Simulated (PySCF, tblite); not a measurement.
Isomers of C9H9OP. Method: GFN2-xTB as coded in tblite; computed harmonic values from a numerical Hessian at the method's own geometry, unscaled. This tight-binding method is rough: wavenumbers can miss measured ones by several per cent, in bad cases by 10 to 20. Modes of hydrogen on phosphorus can be 10 to 20 % off. One conformer each.

Electronic energies: PBE0/pcSseg-1 single points on the GFN2-xTB geometries (PySCF, gas phase).

```tsv
SMILES	electronic energy, lowest = 0 (kcal/mol)
C=Cc1ccpcc1C(C)=O	34.9
C#Cc1pc(C)oc1C1CC1	78.0
COC1=C(c2ccccc2)P1	61.5
C[P@@]1(=O)C=Cc2ccccc21	0.0
CCc1oc2ccccc2p1	8.0
CC1=Cc2ccccc2[P@H]1=O	6.1
O=Cc1cpccc1C1CC1	40.4
C#CPc1ccc(OC)cc1	69.7
C=Cc1ccc(C(C)=O)pc1	28.3
```

Problem. How do GFN2-xTB zero-point energies change the relative energies?

Solution. 
```csv
SMILES,ZPE (kcal/mol),of it from modes above 1550 cm⁻¹,electronic (kcal/mol),"with ZPE, lowest = 0 (kcal/mol)",lowest mode (cm⁻¹),rings
C[P@@]1(=O)C=Cc2ccccc21,94.7,46.2,0.0,0.0,76,2
CC1=Cc2ccccc2[P@H]1=O,94.4,45.0,6.1,5.8,81,2
CCc1oc2ccccc2p1,96.6,43.6,8.0,9.9,35,2
C=Cc1ccc(C(C)=O)pc1,94.0,44.2,28.3,27.6,32,1
C=Cc1ccpcc1C(C)=O,93.8,44.3,34.9,34.0,38,1
O=Cc1cpccc1C1CC1,95.1,41.6,40.4,40.8,42,2
COC1=C(c2ccccc2)P1,92.9,44.9,61.5,59.7,32,2
C#CPc1ccc(OC)cc1,92.1,46.0,69.7,67.1,21,1
C#Cc1pc(C)oc1C1CC1,94.3,43.1,78.0,77.5,47,2
```

The zero-point energies span 4.5 kcal/mol, from `C#CPc1ccc(OC)cc1` to `CCc1oc2ccccc2p1`. The order is unchanged.

Problem. And how do the electronic energies of GFN2-xTB itself compare?

Solution. `C[P@@]1(=O)C=Cc2ccccc21` 3.2; `CC1=Cc2ccccc2[P@H]1=O` 0.0; `CCc1oc2ccccc2p1` 18.4; `C=Cc1ccc(C(C)=O)pc1` 58.6; `C=Cc1ccpcc1C(C)=O` 62.7; `O=Cc1cpccc1C1CC1` 64.9; `COC1=C(c2ccccc2)P1` 71.7; `C#CPc1ccc(OC)cc1` 78.6; `C#Cc1pc(C)oc1C1CC1` 78.3 kcal/mol, lowest = 0. Against the energies above, taken from the same isomer `C[P@@]1(=O)C=Cc2ccccc21`, the largest difference is 27.1 kcal/mol.

Problem. What do entropy and thermal enthalpy add at 298.15 K and 1 bar (rigid rotor, harmonic oscillator, one conformer each)?

Solution. 
```json
{"SMILES": "C[P@@]1(=O)C=Cc2ccccc21", "point group": "C1", "symmetry number": "1", "S (cal/(mol K))": "97.6", "H − H(0) (kcal/mol)": "6.93", "ZPE + H − H(0) − TS (kcal/mol)": "72.5"}
{"SMILES": "CC1=Cc2ccccc2[P@H]1=O", "point group": "C1", "symmetry number": "1", "S (cal/(mol K))": "98.3", "H − H(0) (kcal/mol)": "6.94", "ZPE + H − H(0) − TS (kcal/mol)": "72.1"}
{"SMILES": "C=Cc1ccc(C(C)=O)pc1", "point group": "C1", "symmetry number": "1", "S (cal/(mol K))": "106.0", "H − H(0) (kcal/mol)": "7.65", "ZPE + H − H(0) − TS (kcal/mol)": "70.0"}
{"SMILES": "C=Cc1ccpcc1C(C)=O", "point group": "C1", "symmetry number": "1", "S (cal/(mol K))": "106.2", "H − H(0) (kcal/mol)": "7.72", "ZPE + H − H(0) − TS (kcal/mol)": "69.9"}
{"SMILES": "O=Cc1cpccc1C1CC1", "point group": "C1", "symmetry number": "1", "S (cal/(mol K))": "101.5", "H − H(0) (kcal/mol)": "7.08", "ZPE + H − H(0) − TS (kcal/mol)": "71.9"}
{"SMILES": "COC1=C(c2ccccc2)P1", "point group": "C1", "symmetry number": "1", "S (cal/(mol K))": "107.6", "H − H(0) (kcal/mol)": "7.62", "ZPE + H − H(0) − TS (kcal/mol)": "68.4"}
{"SMILES": "C#Cc1pc(C)oc1C1CC1", "point group": "Cs", "symmetry number": "1", "S (cal/(mol K))": "106.2", "H − H(0) (kcal/mol)": "7.79", "ZPE + H − H(0) − TS (kcal/mol)": "70.4"}
```

Not tabulated: `CCc1oc2ccccc2p1` (point group not settled); `C#CPc1ccc(OC)cc1` (lowest mode only 21 cm⁻¹).

Wall time of the runs with 20 atoms in the input, where recorded: PBE0/pcSseg-1 NMR shielding in PySCF (9 runs), 40 s to 2.9 min each. They ran on one thread of various Arm Neoverse and Intel Xeon processors (where recorded). The times give a sense of scale. Some hosts were shared with other jobs, which can slow a run.
